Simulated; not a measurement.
Calculated with a radial shooting solver on a logarithmic mesh with Libxc functionals: Dirac Kohn-Sham, PBEsol, spin-unpolarised, spherical densities, finite nucleus; open shells are shared between the two j in proportion to 2j + 1; Fermi nuclear charge, rms radius of each element as measured or else 0.836 A^(1/3) + 0.57 fm. Each species is in its NIST ground configuration. Rank Np2+, Ac2+, Am2+, Cf2+, Pa2+, Fm2+, Es2+, Bk2+, Cm2+, U2+, Th2+, Lr2+, Pu2+, No2+, Md2+ by mean radius of the outermost orbital (bohr), largest first.

Answer. Ac2+ 3.69, Lr2+ 2.98, Th2+ 2.90, Pa2+ 2.84, U2+ 1.91, Np2+ 1.87, Pu2+ 1.83, Am2+ 1.80, Cm2+ 1.77, Bk2+ 1.75, Cf2+ 1.72, Es2+ 1.70, Fm2+ 1.67, Md2+ 1.65, No2+ 1.63.

Run times: 30 timed runs behind this needed 0.12 to 0.17 s of wall time each (median 0.15 s), on one thread (processor not recorded).
